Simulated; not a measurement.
Results of a calculation; reference values are marked as such.
Neutral oganesson inside a hard spherical wall (all orbitals vanish at R), configuration held at [Rn] 5f14 6d10 7s2 7p6 and not refilled when levels cross. Level of theory: scalar-relativistic Kohn-Sham, PBE, spin-polarised, spherical densities, finite nucleus; Fermi nuclear charge, rms radius 6.14 fm (estimated from 0.836 A^(1/3) + 0.57 fm) (a radial shooting solver on a logarithmic mesh with Libxc functionals). Eigenvalues in eV for spin up, with the zero of energy where the potential of the charges vanishes at infinity; a dash marks a level that is unbound or too diffuse for the functional's potential to be trusted. A positive occupied level is held by the wall or, in an anion where self-interaction has pushed it up, behind a barrier. The pressure on the wall is -dE/dV.

| R (bohr) | E (hartree) | kinetic (hartree) | e(6p) | e(6d) | e(7s) | e(7p) | e(7d, empty) | e(6f, empty) | pressure (GPa) |
|---|---|---|---|---|---|---|---|---|---|
| free | -54157.1532 | 75574.454 | -111.98 | -36.095 | -27.767 | -7.114 | - | - | 0 |
| 12 | -54157.1532 | 75574.454 | -111.98 | -36.094 | -27.766 | -7.113 | 1.303 | 3.480 | 0.000185 |
| 6 | -54157.1111 | 75574.765 | -110.84 | -34.983 | -26.755 | -6.168 | 5.577 | 9.500 | 3.84 |
| 4 | -54156.3823 | 75578.590 | -103.80 | -28.349 | -20.920 | 1.029 | 20.459 | 19.549 | 174 |
| 3.5 | -54155.4371 | 75583.112 | -98.604 | -23.602 | -16.493 | 7.592 | 32.278 | 26.247 | 544 |
| 3 | -54153.0435 | 75594.119 | -89.358 | -15.192 | -7.743 | 21.230 | 54.917 | 38.137 | 1960 |
| 2.5 | -54146.1698 | 75623.964 | -71.610 | 1.725 | 12.841 | 53.361 | 102.90 | 62.064 | 8620 |
| 2 | -54123.0878 | 75714.611 | -34.897 | 41.930 | 71.658 | 140.67 | 217.88 | 118.56 | 48600 |

Time and hardware: 8 timed runs behind this took 0.37 to 0.41 s of wall time each (median 0.38 s), on one thread (processor not recorded).
